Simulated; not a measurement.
**Molecular dynamics of FH₇O₂Si₂**

Input file:

```yaml
crystal:
  periodic: [false, false, false]
  atoms:
    - { symbol: Si, position_ang: [0.071943, 1.108418, 0.217185] }
    - { symbol: O, position_ang: [1.467962, 0.67212, -0.84365] }
    - { symbol: O, position_ang: [-0.410203, -0.466996, 0.469913] }
    - { symbol: Si, position_ang: [-1.177695, -1.893729, 0.275498] }
    - { symbol: H, position_ang: [-1.047149, 1.684971, -0.524492] }
    - { symbol: H, position_ang: [0.433237, 1.511526, 1.57454] }
    - { symbol: H, position_ang: [1.711244, 1.739036, -0.810525] }
    - { symbol: F, position_ang: [1.106989, 2.713191, -0.355521] }
    - { symbol: H, position_ang: [2.075211, -0.02748, -0.644864] }
    - { symbol: H, position_ang: [-1.833178, -2.299641, 1.537712] }
    - { symbol: H, position_ang: [-0.195277, -2.937388, -0.105175] }
    - { symbol: H, position_ang: [-2.203184, -1.804027, -0.79072] }
basis:
  gaussian: { orbitals: def2-SVP }
hamiltonian:
  xc: hf
md:
  timestep: 0.5
  n_steps: 200
  ensemble: nve
  temperature: 100.0
  initial_velocities: maxwell_boltzmann
  seed: 6954
```

Command:

```bash
$ dft run input.yaml --threads 2 --pin off --max-ram 3072MiB --backend cpu --events-out ev --progress --plain --runs-dir out
```

It starts at the highest image of a converged band. Of that band: Neighbouring images differ by up to 1.3 eV, so the band resolves the path poorly. A vibrational analysis at the climbing image gives one clearly imaginary mode, 1084i cm⁻¹: a first-order saddle point.

Output, in part (one step line in 7, the closing report, with atoms numbered from 0):

```
md step     0: t =     0.00 fs  T =   100.0 K  F+E_penalty+E_count = -22607.43892876 eV  E_kin = 0.129260 eV  conserved = -22607.30966876 eV  (31 SCF iters)
md step     7: t =     3.50 fs  T =    53.1 K  F+E_penalty+E_count = -22607.37784277 eV  E_kin = 0.068696 eV  conserved = -22607.30914687 eV  (33 SCF iters)
md step    14: t =     7.00 fs  T =    56.1 K  F+E_penalty+E_count = -22607.38207022 eV  E_kin = 0.072554 eV  conserved = -22607.30951594 eV  (33 SCF iters)
md step    21: t =    10.50 fs  T =    22.4 K  F+E_penalty+E_count = -22607.33799321 eV  E_kin = 0.028914 eV  conserved = -22607.30907886 eV  (35 SCF iters)
md step    28: t =    14.00 fs  T =    70.6 K  F+E_penalty+E_count = -22607.40069970 eV  E_kin = 0.091302 eV  conserved = -22607.30939781 eV  (22 SCF iters)
md step    35: t =    17.50 fs  T =   139.9 K  F+E_penalty+E_count = -22607.48987576 eV  E_kin = 0.180822 eV  conserved = -22607.30905399 eV  (23 SCF iters)
md step    42: t =    21.00 fs  T =   234.1 K  F+E_penalty+E_count = -22607.61192518 eV  E_kin = 0.302641 eV  conserved = -22607.30928422 eV  (22 SCF iters)
md step    49: t =    24.50 fs  T =   372.4 K  F+E_penalty+E_count = -22607.79123093 eV  E_kin = 0.481317 eV  conserved = -22607.30991403 eV  (23 SCF iters)
md step    56: t =    28.00 fs  T =   552.1 K  F+E_penalty+E_count = -22608.02492163 eV  E_kin = 0.713686 eV  conserved = -22607.31123606 eV  (23 SCF iters)
md step    63: t =    31.50 fs  T =   645.6 K  F+E_penalty+E_count = -22608.14588489 eV  E_kin = 0.834505 eV  conserved = -22607.31138026 eV  (22 SCF iters)
md step    70: t =    35.00 fs  T =   665.8 K  F+E_penalty+E_count = -22608.17053268 eV  E_kin = 0.860601 eV  conserved = -22607.30993146 eV  (33 SCF iters)
md step    77: t =    38.50 fs  T =   666.8 K  F+E_penalty+E_count = -22608.17155122 eV  E_kin = 0.861900 eV  conserved = -22607.30965114 eV  (33 SCF iters)
md step    84: t =    42.00 fs  T =   713.6 K  F+E_penalty+E_count = -22608.23120161 eV  E_kin = 0.922421 eV  conserved = -22607.30878020 eV  (33 SCF iters)
md step    91: t =    45.50 fs  T =   789.5 K  F+E_penalty+E_count = -22608.32855923 eV  E_kin = 1.020514 eV  conserved = -22607.30804542 eV  (33 SCF iters)
md step    98: t =    49.00 fs  T =   862.8 K  F+E_penalty+E_count = -22608.42397907 eV  E_kin = 1.115293 eV  conserved = -22607.30868653 eV  (34 SCF iters)
md step   105: t =    52.50 fs  T =   886.4 K  F+E_penalty+E_count = -22608.45444267 eV  E_kin = 1.145705 eV  conserved = -22607.30873809 eV  (34 SCF iters)
md step   112: t =    56.00 fs  T =   884.5 K  F+E_penalty+E_count = -22608.45256010 eV  E_kin = 1.143295 eV  conserved = -22607.30926538 eV  (34 SCF iters)
md step   119: t =    59.50 fs  T =   886.2 K  F+E_penalty+E_count = -22608.45612872 eV  E_kin = 1.145445 eV  conserved = -22607.31068390 eV  (33 SCF iters)
md step   126: t =    63.00 fs  T =   887.7 K  F+E_penalty+E_count = -22608.45796113 eV  E_kin = 1.147488 eV  conserved = -22607.31047287 eV  (34 SCF iters)
md step   133: t =    66.50 fs  T =   885.8 K  F+E_penalty+E_count = -22608.45640765 eV  E_kin = 1.144972 eV  conserved = -22607.31143518 eV  (33 SCF iters)
md step   140: t =    70.00 fs  T =   878.4 K  F+E_penalty+E_count = -22608.44687548 eV  E_kin = 1.135432 eV  conserved = -22607.31144370 eV  (34 SCF iters)
md step   147: t =    73.50 fs  T =   850.7 K  F+E_penalty+E_count = -22608.41037454 eV  E_kin = 1.099667 eV  conserved = -22607.31070740 eV  (34 SCF iters)
md step   154: t =    77.00 fs  T =   864.2 K  F+E_penalty+E_count = -22608.42835269 eV  E_kin = 1.117021 eV  conserved = -22607.31133152 eV  (34 SCF iters)
md step   161: t =    80.50 fs  T =   838.4 K  F+E_penalty+E_count = -22608.39343010 eV  E_kin = 1.083718 eV  conserved = -22607.30971230 eV  (34 SCF iters)
md step   168: t =    84.00 fs  T =   815.6 K  F+E_penalty+E_count = -22608.36432468 eV  E_kin = 1.054290 eV  conserved = -22607.31003469 eV  (34 SCF iters)
md step   175: t =    87.50 fs  T =   725.8 K  F+E_penalty+E_count = -22608.24694164 eV  E_kin = 0.938153 eV  conserved = -22607.30878895 eV  (34 SCF iters)
md step   182: t =    91.00 fs  T =   681.6 K  F+E_penalty+E_count = -22608.18934897 eV  E_kin = 0.881045 eV  conserved = -22607.30830383 eV  (26 SCF iters)
md step   189: t =    94.50 fs  T =   658.5 K  F+E_penalty+E_count = -22608.15950420 eV  E_kin = 0.851135 eV  conserved = -22607.30836898 eV  (33 SCF iters)
md step   196: t =    98.00 fs  T =   691.4 K  F+E_penalty+E_count = -22608.20179182 eV  E_kin = 0.893731 eV  conserved = -22607.30806096 eV  (34 SCF iters)
md step   200: t =   100.00 fs  T =   757.7 K  F+E_penalty+E_count = -22608.29081227 eV  E_kin = 0.979361 eV  conserved = -22607.31145113 eV  (35 SCF iters)
Total energy: -22608.29081227 eV, -830.8393629010 hartree
Atom 0 at     0.054049     0.544728     0.164896 Å, force     0.246677     2.024955     0.434044 eV/Å
Atom 1 at     1.475509     0.478581    -0.699270 Å, force    -0.850325    -0.409626     0.337398 eV/Å
Atom 2 at    -0.762915    -0.780130     0.577209 Å, force     0.585221     0.490958    -0.256422 eV/Å
Atom 3 at    -1.378269    -2.246948     0.376663 Å, force    -0.694981    -1.318874    -0.109188 eV/Å
Atom 4 at    -0.901492     1.457212    -0.540926 Å, force     0.310028    -0.359638    -0.087883 eV/Å
Atom 5 at     0.425731     1.139082     1.452977 Å, force     0.207003     0.123738     0.029690 eV/Å
Atom 6 at     2.179137     3.743030    -0.241699 Å, force    -0.176665     0.264392    -0.164068 eV/Å
Atom 7 at     1.748665     4.443641    -0.624422 Å, force     0.175871    -0.353921     0.167399 eV/Å
Atom 8 at     1.398786     0.513828    -1.637048 Å, force     0.132229    -0.058592    -0.270053 eV/Å
Atom 9 at    -1.803553    -2.759327     1.709872 Å, force     0.142936    -0.095759    -0.314221 eV/Å
Atom 10 at    -0.325257    -3.067569    -0.270794 Å, force    -0.170107    -0.235562     0.141802 eV/Å
Atom 11 at    -2.561060    -2.185182    -0.524180 Å, force     0.092113    -0.072073     0.091503 eV/Å
Dipole moment:     0.021674    -0.449130    -0.184271 e Å
```

All steps were run. The conserved energy stayed within 0.16 meV per atom of its start (net change -0.15 meV per atom), so the integration is sound. The system heated up, since it started high on the potential surface and ran downhill. A run of 0.1 ps of so small a system gives no equilibrium averages. The orbitals stay closed-shell, which can raise the energy where a bond breaks towards radicals; this wasn't checked here.

The step under study would form Si1–F8, O2–H7 and break Si1–O2, H7–F8. These pairs go: Si1–F8 1.99 → 4.32 Å, O2–H7 1.09 → 3.37 Å, Si1–O2 1.81 → 1.66 Å, H7–F8 1.23 → 0.91 Å. In the last frame they stand as before the step (other bonds may differ from the relaxed reactants and products). It ends as FH + H6O2Si2. Pairs count as bonded within 1.25 times the sum of covalent radii (0.12 Å more for H–H).

Last frame:

```xyz
12
Properties=species:S:1:pos:R:3
Si 0.054 0.545 0.165
O 1.476 0.479 -0.699
O -0.763 -0.780 0.577
Si -1.378 -2.247 0.377
H -0.901 1.457 -0.541
H 0.426 1.139 1.453
H 2.179 3.743 -0.242
F 1.749 4.444 -0.624
H 1.399 0.514 -1.637
H -1.804 -2.759 1.710
H -0.325 -3.068 -0.271
H -2.561 -2.185 -0.524
```

Run time: 4.6 min on 2 threads of Arm Neoverse V1, with other jobs on the host, peak memory 0.23 GiB.
